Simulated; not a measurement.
Reactions of CH₅BClFSSi, SMILES `FB(CCl)[SiH2]S`.

Program: an electronic-structure code. Geometries: PBE0-D4/def2-TZVP. ΔE: electronic, gas phase. CBS: MP2 limit from def2 TZ/QZ plus the TZ coupled-cluster correction, frozen cores. DFT in def2-TZVPP. def2 core potentials past Kr. For I, Se, Sn outer-core shells are correlated without core-valence functions, which leaves a few kJ/mol of doubt a bond. Scalar relativity is left out up to krypton. Each species was taken in one conformer, which may not be the lowest. Close contacts that the SMILES don't draw, and that count in the energies: Cl···B 2.13 Å in `BC(C)Cl`.

```json
{"reaction": "`FB(CCl)[SiH2]S` + `CCN` → `NC[SiH2]S` + `CB(F)CCl`", "ωB97X-V (eV)": "-0.60", "ωB97M-V (eV)": "-0.66", "r2SCAN-D4 (eV)": "-0.61", "MP2/CBS(def2) (eV)": "-0.65", "CCSD(T)/CBS(def2) (eV)": "-0.60"}
{"reaction": "`FB(CCl)[SiH2]S` + `C=[Se]` → `ClCC=[Se]` + `FB[SiH2]S`", "ωB97X-V (eV)": "0.36", "ωB97M-V (eV)": "0.40", "r2SCAN-D4 (eV)": "0.36", "MP2/CBS(def2) (eV)": "0.32", "CCSD(T)/CBS(def2) (eV)": "0.36"}
{"reaction": "`FB(CCl)[SiH2]S` + `C[N](C)[ZnH]` → `F[B]([ZnH])CCl` + `CN(C)[SiH2]S`", "ωB97X-V (eV)": "-0.44", "ωB97M-V (eV)": "-0.52", "r2SCAN-D4 (eV)": "-0.39", "MP2/CBS(def2) (eV)": "-0.44", "CCSD(T)/CBS(def2) (eV)": "-0.45"}
{"reaction": "`FB(CCl)[SiH2]S` + `CC=S` → `S=C[SiH2]S` + `CB(F)CCl`", "ωB97X-V (eV)": "-0.49", "ωB97M-V (eV)": "-0.55", "r2SCAN-D4 (eV)": "-0.50", "MP2/CBS(def2) (eV)": "-0.59", "CCSD(T)/CBS(def2) (eV)": "-0.55"}
{"reaction": "`FB(CCl)[SiH2]S` + `CN[SiH3]` → `[SiH3]N[SiH2]S` + `CB(F)CCl`", "ωB97X-V (eV)": "-1.84", "ωB97M-V (eV)": "-1.93", "r2SCAN-D4 (eV)": "-1.89", "MP2/CBS(def2) (eV)": "-2.00", "CCSD(T)/CBS(def2) (eV)": "-1.91"}
{"reaction": "`FB(CCl)[SiH2]S` + `BC(C)Cl` → `FB(Cl)CCl` + `BC(C)[SiH2]S`", "ωB97X-V (eV)": "-1.66", "ωB97M-V (eV)": "-1.71", "r2SCAN-D4 (eV)": "-1.65", "MP2/CBS(def2) (eV)": "-1.75", "CCSD(T)/CBS(def2) (eV)": "-1.67"}
{"reaction": "`FB(CCl)[SiH2]S` + `CCOC=O` → `O=COC[SiH2]S` + `CB(F)CCl`", "ωB97X-V (eV)": "-0.44", "ωB97M-V (eV)": "-0.50", "r2SCAN-D4 (eV)": "-0.46", "MP2/CBS(def2) (eV)": "-0.49", "CCSD(T)/CBS(def2) (eV)": "-0.45"}
{"reaction": "`FB(CCl)[SiH2]S` + HI → `ClCI` + `FB[SiH2]S`", "ωB97X-V (eV)": "0.79", "ωB97M-V (eV)": "0.82", "r2SCAN-D4 (eV)": "0.81", "MP2/CBS(def2) (eV)": "0.68", "CCSD(T)/CBS(def2) (eV)": "0.72"}
{"reaction": "`FB(CCl)[SiH2]S` + `[CH3][SnH2][CH3]` → `CB(F)CCl` + `[CH3][SnH2][SiH2]S`", "ωB97X-V (eV)": "-0.78", "ωB97M-V (eV)": "-0.81", "r2SCAN-D4 (eV)": "-0.83", "MP2/CBS(def2) (eV)": "-0.79", "CCSD(T)/CBS(def2) (eV)": "-0.77"}
{"reaction": "`FB(CCl)[SiH2]S` + `BOC` → `BO[SiH2]S` + `CB(F)CCl`", "ωB97X-V (eV)": "-2.16", "ωB97M-V (eV)": "-2.23", "r2SCAN-D4 (eV)": "-2.19", "MP2/CBS(def2) (eV)": "-2.34", "CCSD(T)/CBS(def2) (eV)": "-2.23"}
```

Largest T1 diagnostic: 0.016, for `CC=S`.

Wall times of runs on species here (2 to 14 atoms): PBE0-D4/def2-TZVPP single point (25 runs), 0.35 to 8.1 s each on 2 to 4 threads, plus one NVIDIA H100 GPU for one of the runs; r2SCAN-D4/def2-TZVPP single point (25 runs), 0.8 to 11 s each on 2 to 4 threads, plus one NVIDIA H100 GPU for one of the runs; B97M-V/def2-TZVPP single point (16 runs), 0.9 to 21 s each on 2 to 4 threads; wB97M-V/def2-TZVPP single point (25 runs), 1.2 to 24 s each on 2 to 4 threads, plus one NVIDIA H100 GPU for one of the runs; CCSD(T)/def2-TZVPP single point (23 runs), 0.8 s to 14 min each on 2 to 4 threads, plus one NVIDIA H100 GPU for one of the runs; PBE0-D4/def2-TZVP vibrational analysis (16 runs), 3.6 s to 4.3 min each on 2 to 4 threads. They ran on various AMD EPYC, Arm Neoverse and Intel Xeon processors (where recorded). Some hosts and some GPUs were shared, and the program was a development build.
